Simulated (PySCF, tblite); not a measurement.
Isomers of C2H7FNSi2 (doublet state). Calculated harmonic vibrations of the isolated species, GFN2-xTB (tblite), most abundant isotopes, no scaling. Errors from tens to a few hundred cm⁻¹ against measured bands are possible. Modes of hydrogen on silicon can be 10 to 20 % off. One conformer each. Open shells enter through the occupations alone, without spin polarisation, and single modes of such species can be off by tens of per cent.

Electronic energies: B3LYP/pcH-1 single points on the GFN2-xTB geometries (PySCF, gas phase).

```json
{"SMILES": "[CH2][SiH2][Si@H](F)N=C", "electronic energy, lowest = 0 (kcal/mol)": "15.4"}
{"SMILES": "C=N[Si@@H](F)[SiH]C", "electronic energy, lowest = 0 (kcal/mol)": "0.0"}
{"SMILES": "C=N[Si](F)[SiH2]C", "electronic energy, lowest = 0 (kcal/mol)": "6.1"}
{"SMILES": "[H]/[C]=N/[Si@@H](F)[SiH2]C", "electronic energy, lowest = 0 (kcal/mol)": "4.5"}
```

Q: How do GFN2-xTB zero-point energies change the relative energies?

A: 
```tsv
SMILES	ZPE (kcal/mol)	of it from modes above 1550 cm⁻¹	electronic (kcal/mol)	with ZPE, lowest = 0 (kcal/mol)	lowest mode (cm⁻¹)	rings
C=N[Si@@H](F)[SiH]C	53.0	30.1	0.0	0.0	27	0
[H]/[C]=N/[Si@@H](F)[SiH2]C	50.7	29.4	4.5	2.2	12i	0
C=N[Si](F)[SiH2]C	52.9	27.8	6.1	6.0	13	0
[CH2][SiH2][Si@H](F)N=C	49.7	29.2	15.4	12.1	10	0
```

The zero-point energies span 3.3 kcal/mol, from `[CH2][SiH2][Si@H](F)N=C` to `C=N[Si@@H](F)[SiH]C`. Slightly imaginary modes are left out of the zero-point energy: `[H]/[C]=N/[Si@@H](F)[SiH2]C` 11.6i cm⁻¹. The order is unchanged.

Q: And how do the electronic energies of GFN2-xTB itself compare?

A: `C=N[Si@@H](F)[SiH]C` 5.1; `[H]/[C]=N/[Si@@H](F)[SiH2]C` 15.8; `C=N[Si](F)[SiH2]C` 0.0; `[CH2][SiH2][Si@H](F)N=C` 25.1 kcal/mol, lowest = 0. Against the energies above, taken from the same isomer `C=N[Si@@H](F)[SiH]C`, the largest difference is 11.2 kcal/mol.

Wall time of the runs with 13 atoms in the input: PySCF (4 runs), 52 to 70 s each. They ran on one thread of Arm Neoverse V1 or Arm Neoverse V2. Each time covers all that its run computed. The hosts were shared, so the times are rough.
